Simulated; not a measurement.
The numbers below are computed, except where a source is named.
Question: The mean radii <r> (bohr) of the occupied orbitals of an atom or ion are listed with their occupations. Code: a radial shooting solver on a logarithmic mesh with Libxc functionals. Model: Dirac Kohn-Sham, LDA (Slater exchange, Perdew-Wang correlation), spin-unpolarised, spherical densities, finite nucleus; Fermi nuclear charge, rms radius of each element as measured or else 0.836 A^(1/3) + 0.57 fm.

| orbital | occ. | <r> |
|---|---|---|
| 1s1/2 | 2 | 0.01162 |
| 2s1/2 | 2 | 0.04740 |
| 2p1/2 | 2 | 0.03765 |
| 2p3/2 | 4 | 0.04899 |
| 3s1/2 | 2 | 0.1177 |
| 3p1/2 | 0.666667 | 0.1088 |
| 3p3/2 | 1.33333 | 0.1259 |

Name the element and its charge. Open shells, if any, are shared by 2j + 1.

Answer: Z = 102, nobelium, charge +88: No88+ in [Ne] 3s2 3p2. The 1s radius gives Z: for a bare nucleus <r> = (2 gamma + 1)/(2Z) with gamma = sqrt(1 - (Z/c)^2), 0.01145 bohr for Z = 102, and screening makes it slightly larger (0.01162 here). The occupations add up to 14, and the charge is Z minus that.

Timing: the run behind this took 0.08 s (wall time) on one thread (processor not recorded).
